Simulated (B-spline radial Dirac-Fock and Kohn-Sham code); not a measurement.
**The Ru-like isoelectronic sequence (44 electrons), Z = 88 to 98**

Method: relaxed Dirac-Fock hole states (ΔSCF) with Breit and QED corrections and a finite nucleus. Computed with a radial B-spline solver. Binding energies in eV, tabulated ground configurations ([Kr] 4d8 throughout). Correlation energy is missing from these numbers.

| ion | 2p1/2 | 3p1/2 | 4s | 4p1/2 | outermost level | NIST ionisation energy |
| --- | --- | --- | --- | --- | --- | --- |
| Ra⁴⁴⁺ | 20534.4 | 6502.0 | 2995.2 | 2842.2 | 2358.7 (4d) | 2338 ± 4 |
| Ac⁴⁵⁺ | ? | ? | ? | ? | ? | ? |
| Th⁴⁶⁺ | 21882.2 | 6982.9 | 3232.8 | 3073.0 | 2547.6 (4d) | 2524 ± 4 |
| Pa⁴⁷⁺ | 22580.3 | 7231.8 | 3355.8 | 3192.4 | 2644.7 (4d) | 2620 ± 4 |
| U⁴⁸⁺ | 23294.9 | 7486.6 | 3481.4 | 3314.6 | 2743.7 (4d) | 2718 ± 4 |
| Np⁴⁹⁺ | 24026.9 | 7747.4 | 3610.0 | 3439.6 | 2844.3 (4d) | 2817 ± 4 |
| Pu⁵⁰⁺ | 24776.4 | 8014.3 | 3741.3 | 3567.3 | 2946.8 (4d) | 2918 ± 4 |
| Am⁵¹⁺ | 25544.1 | 8287.4 | 3875.6 | 3698.0 | 3051.1 (4d) | 3021 ± 4 |
| Cm⁵²⁺ | 26330.6 | 8567.0 | 4013.0 | 3831.7 | 3157.2 (4d) | 3125 ± 4 |
| Bk⁵³⁺ | 27136.4 | 8853.1 | 4153.3 | 3968.3 | 3265.1 (4d) | 3232 ± 5 |
| Cf⁵⁴⁺ | 27962.1 | 9145.9 | 4296.7 | 4108.0 | 3374.8 (4d) | 3340 ± 5 |

Q: Fill in the row of Ac⁴⁵⁺.

A: 2p1/2 21200.4, 3p1/2 6739.6, 4s 3112.7, 4p1/2 2956.3, outermost 2452.3 (4d), NIST 2430 ± 4 eV.

NIST's values are for the lowest levels; a dash marks a value that is missing or belongs to another shell. Their kind here: theoretical. Where a p, d or f shell is open in either ion the computed value averages over both j values and all terms, while the table refers to the lowest levels; that difference holds spin-orbit splitting (largest in heavy or highly charged ions), term energies where several electrons share open shells, and correlation, and it can reach 10 % or more.
